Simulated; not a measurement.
Start from `CCOCF` and change one atom or group to get `CC[O][InH2]`.

PBE0-D4/def2-TZVP geometries, multiplicity 1. Each molecule was computed in one conformer, which needn't be the lowest.

Elements past krypton have def2 core potentials.

| property | `CCOCF` |
| --- | --- |
| HOMO–LUMO gap (PBE0/def2-TZVPP) / eV | 9.73 |
| HOMO–LUMO gap (B3LYP/def2-TZVPP) / eV | 9.15 |
| HOMO energy (B3LYP/def2-TZVPP) / eV | -8.11 |
| HOMO energy (PBE0/def2-TZVPP) / eV | -8.33 |
| HOMO–LUMO gap (ωB97M-V/def2-TZVPP) / eV | 13.57 |
| LUMO energy (PBE0/def2-TZVPP) / eV | 1.41 |

Question: What does the change do to each property? (Best estimate.)

Answer: The calculation gave: 
```json
{"property": "HOMO–LUMO gap (PBE0/def2-TZVPP) / eV", "`CC[O][InH2]`": "5.76", "shift": "-3.97"}
{"property": "HOMO–LUMO gap (B3LYP/def2-TZVPP) / eV", "`CC[O][InH2]`": "5.29", "shift": "-3.86"}
{"property": "HOMO energy (B3LYP/def2-TZVPP) / eV", "`CC[O][InH2]`": "-7.03", "shift": "1.08"}
{"property": "HOMO energy (PBE0/def2-TZVPP) / eV", "`CC[O][InH2]`": "-7.23", "shift": "1.10"}
{"property": "HOMO–LUMO gap (ωB97M-V/def2-TZVPP) / eV", "`CC[O][InH2]`": "9.55", "shift": "-4.02"}
{"property": "LUMO energy (PBE0/def2-TZVPP) / eV", "`CC[O][InH2]`": "-1.46", "shift": "-2.87"}
```

With PBE0 the HOMO rises by 1.10 eV and the LUMO falls by 2.87 eV, so the gap narrows by about 3.97 eV. PBE moves the HOMO by 0.85 eV and ωB97M-V by 1.15 eV. The zero-point energy changes by -53.4 kJ/mol with -3 modes.

Positive LUMOs are unbound, so they and the gaps depend on the basis.

B3LYP here is the variant with VWN-RPA as its local correlation; programs differ in this.

Wall-clock times of runs on species here (11 to 12 atoms): PBE0-D4/def2-TZVPP single point (2 runs), 1.9 to 4.4 s each; B97M-V/def2-TZVPP single point (2 runs), 6.5 to 12 s each; wB97M-V/def2-TZVPP single point (2 runs), 7.5 to 17 s each; PBE0-D4/def2-TZVP relaxation (2 runs), 18 to 29 s each; PBE0-D4/def2-TZVP vibrational analysis (2 runs), 1.7 to 5.3 min each. They ran on 2 to 4 threads of Arm Neoverse V2 (where recorded). Some hosts were shared with other jobs. The program was a development build.
